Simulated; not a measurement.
All-electron atom: the americium ion Am+ in [Rn] 5f6 7s2 (not the ground configuration).

Method: scalar-relativistic Kohn-Sham, r2SCAN, spin-polarised, spherical densities, finite nucleus; open shells are filled with parallel spins first (spin-orbit coupling, left out, can overturn this in heavy ions); meta-GGA in the generalised Kohn-Sham scheme; Fermi nuclear charge, rms radius 5.9048 fm; computed with a radial shooting solver on a logarithmic mesh with Libxc functionals.

Energy parts (hartree):
total: -30369.6111
kinetic: 36164.4158
electron-nucleus: -77250.2120
Hartree: 11216.4749
exchange-correlation: -500.2897

Orbitals (lengths in bohr, moments of r in powers of bohr; r(90%) holds 90 % of the orbital's charge):
orbital  occ.  eigenvalue (hartree)      <r>  r(90%)      <r^2>
1s down     1             -4613.874  0.01301  0.0242  0.0002390
1s up       1             -4613.874  0.01301  0.0242  0.0002390
2s down     1             -875.1657  0.05458  0.0854   0.003553
2s up       1             -875.1653  0.05458  0.0854   0.003553
2p down     3             -719.0958  0.05131  0.0840   0.003232
2p up       3             -719.0958  0.05131  0.0840   0.003232
3s up       1             -224.1504   0.1408   0.207    0.02273
3s down     1             -224.1150   0.1408   0.207    0.02273
3p up       3             -181.0123   0.1458   0.218    0.02469
3p down     3             -180.9752   0.1458   0.218    0.02469
3d up       5             -145.2256   0.1329   0.206    0.02065
3d down     5             -145.1975   0.1329   0.206    0.02064
4s up       1             -58.80925   0.3039   0.434     0.1042
4s down     1             -58.79266   0.3040   0.434     0.1042
4p up       3             -44.68461   0.3284   0.474     0.1224
4p down     3             -44.67401   0.3285   0.474     0.1224
4d up       5             -31.00900   0.3403   0.503     0.1332
4d down     5             -30.99576   0.3404   0.503     0.1332
4f up       7             -16.78024   0.3340   0.515     0.1301
4f down     7             -16.75114   0.3339   0.515     0.1300
5s up       1             -13.62322   0.6292   0.887     0.4422
5s down     1             -13.52213   0.6268   0.883     0.4388
5p up       3              -9.22190   0.7086    1.01     0.5631
5p down     3              -9.07945   0.7054    1.00     0.5582
5d up       5              -4.68451   0.8246    1.20     0.7717
5d down     5              -4.50752   0.8215    1.19     0.7669
6s up       1              -2.37174    1.370    1.94      2.097
6s down     1              -2.22447    1.394    1.98      2.171
6p up       3              -1.28353    1.685    2.43      3.191
6p down     3              -1.18318    1.728    2.50      3.363
5f up       6              -0.56588    1.243    1.98      1.882
5f down     0              -0.39427    1.310    2.14      2.152
7s up       1              -0.39031    3.510    5.03      13.75
7s down     1              -0.37012    3.657    5.24      14.93

The highest occupied level is 7s down at -10.071 eV. The configuration is held as typed, so some empty levels lie below it. Spin moment in Bohr magnetons: 6. Summed over all electrons, <r^2> = 80.36 bohr^2, which gives a Langevin (diamagnetic) susceptibility term of -63.6 x 10^-6 cm^3/mol.

The run behind this took 0.54 s (wall time) on one thread (processor not recorded).
